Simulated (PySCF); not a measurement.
Ranking problems on computed properties.

Species are written as SMILES; each is one conformer at its optimised geometry, gas phase, non-relativistic unless stated. Electronic properties by PySCF.

The conformers computed, where there is a choice (atom-mapped SMILES and torsion angles):
- `[CH3:1][C@H:2]1[CH2:3][P@@:4](=[O:5])([C:6]([F:7])=[C:8]([F:9])[F:10])[CH2:11]1`: C3–P4–C6–F7 -34°
- `[CH:1]#[C:2][CH2:3][P:4]([CH3:5])[CH:6]1[CH2:7][CH2:8]1`: C2–C3–P4–C5 -70°, C3–P4–C6–C7 -94°
- `[O:1]=[S:2](=[O:3])([OH:4])[c:5]1[cH:6][cH:7][cH:8][cH:9][s+:10]1`: O1–S2–C5–C6 28°, H–O4–S2–O1 26°
- `[CH3:1][C:2]1=[C:3]([CH3:4])[P:5]1[CH:6]1[CH2:7][CH2:8]1`: C3–P5–C6–C7 130°
- `[CH3:1][C@H:2]([F:3])[C:4]([CH3:5])([CH3:6])[C:7](=[O:8])[Cl:9]`: C1–C2–C4–C5 56°, C2–C4–C7–O8 -12°
- `[CH:1]#[C:2][CH2:3][c:4]1[cH:5][cH:6][n:7][cH:8][c:9]1[Cl:10]`: C2–C3–C4–C5 -103°
- `[NH:1][SiH2:2][SiH2:3][CH2:4][SiH3:5]`: N1–Si2–Si3–C4 39°, Si2–Si3–C4–Si5 67°, H–N1–Si2–Si3 93°
- `[CH3:1][CH:2]([CH3:3])[C@H:4]([F:5])[CH2:6][C:7](=[O:8])[Cl:9]`: C1–C2–C4–F5 177°, C2–C4–C6–C7 -80°, C4–C6–C7–O8 134°
- `[CH2:1]=[C:2]1[SiH2:3][O:4][Si@@:5]1([Cl:6])[CH2:7][O:8][CH3:9]`: O4–Si5–C7–O8 66°, Si5–C7–O8–C9 -176°

The conformers of `C=C(C)P1CC=CC1`, `C=CP1CCC=C1C` and `COC(=O)CCS(=O)(=O)O` aren't listed.

Task: Rank by HOMO energy, lowest first (PBE0/pcSseg-1 at GFN2-xTB geometries).
A. `C=C(C)P1CC=CC1`
B. `CC1=C(C)P1C1CC1`
C. `CC1=C(C)[P@H+](C)C=C1`
D. `C#CCP(C)C1CC1`
E. `O=S(=O)(O)c1cccc[s+]1`
F. `[C@H]1(C[P@@](=O)(C1)C(F)=C(F)F)C`
G. `CC1P(CCC=1)C=C`
H. `C[C@H](F)C(C)(C)C(=O)Cl`

Result: E (-13.41 eV), C (-11.30 eV), H (-8.53 eV), F (-7.77 eV), D (-6.81 eV), A (-6.66 eV), G (-6.46 eV), B (-6.21 eV).

Task: By how much do the two ends of that ranking differ?

Result: By 7.20 eV, between `CC1=C(C)P1C1CC1` and `O=S(=O)(O)c1cccc[s+]1`.

Task: Rank by smallest rotational constant, highest first (GFN2-xTB).
A. `CC(C)[C@H](F)CC(=O)Cl`
B. `C[C@H](F)C(C)(C)C(=O)Cl`
C. `CP1(C=CC=C1)=CC`
D. `[P@]1(C(F)=C(F)F)(=O)C[C@@H](C)C1`
E. `CC1=C(C)[P@H+](C)C=C1`
F. `c1cncc(c1CC#C)Cl`
G. `C1(C)P(C2CC2)C=1C`
H. `[SiH3]C[SiH2][SiH2][NH]` [radical]

Result: C (1.218 GHz), H (1.099 GHz), E (1.044 GHz), G (0.915 GHz), B (0.842 GHz), A (0.781 GHz), F (0.718 GHz), D (0.665 GHz).

Task: Give the two extremes of that set in cm⁻¹.

Result: `C[C@H]1C[P@@](=O)(C(F)=C(F)F)C1`: 0.0222 cm⁻¹; `CC=P1(C)C=CC=C1`: 0.0406 cm⁻¹.

Task: Rank by dipole moment, highest first (PBE0/pcSseg-1 at GFN2-xTB geometries).
A. `C[C@H](F)C(C)(C)C(=O)Cl`
B. `C[C@H]1C[P@@](=O)(C(F)=C(F)F)C1`
C. `CC(C)[C@H](F)CC(=O)Cl`
D. `C=C1[SiH2]O[Si@@]1(Cl)COC`
E. `C#CCC1=C(Cl)C=NC=C1`
F. `CC=P1(C)C=CC=C1`

Result: B (4.22 D), D (2.59 D), F (2.42 D), E (2.12 D), C (1.64 D), A (1.44 D).

Task: By how much do the two ends of that ranking differ?

Result: By 2.78 D, between `C[C@H]1C[P@@](=O)(C(F)=C(F)F)C1` and `C[C@H](F)C(C)(C)C(=O)Cl`.

Task: Rank by HOMO–LUMO gap, lowest first (PBE0/pcSseg-1 at GFN2-xTB geometries).
A. `O=S(=O)(O)c1cccc[s+]1`
B. `COC(=O)CCS(=O)(=O)O`
C. `C=CP1CCC=C1C`
D. `C=C(C)P1CC=CC1`
E. `CC(C)[C@H](F)CC(=O)Cl`
F. `CC1=C(C)[P@H+](C)C=C1`
G. `C[C@H]1C[P@@](=O)(C(F)=C(F)F)C1`
H. `C=C1[SiH2]O[Si@@]1(Cl)COC`

Result: F (4.78 eV), A (5.05 eV), C (6.15 eV), D (6.50 eV), H (6.66 eV), G (7.28 eV), E (7.42 eV), B (8.47 eV).

Time and hardware: 14 timed runs behind this (inputs of 15 to 20 atoms) took 16 s to 1.9 min of wall time each (median 45 s), on one thread of various AMD EPYC, Arm Neoverse and Intel Xeon processors (where recorded). Some hosts were shared with other jobs.
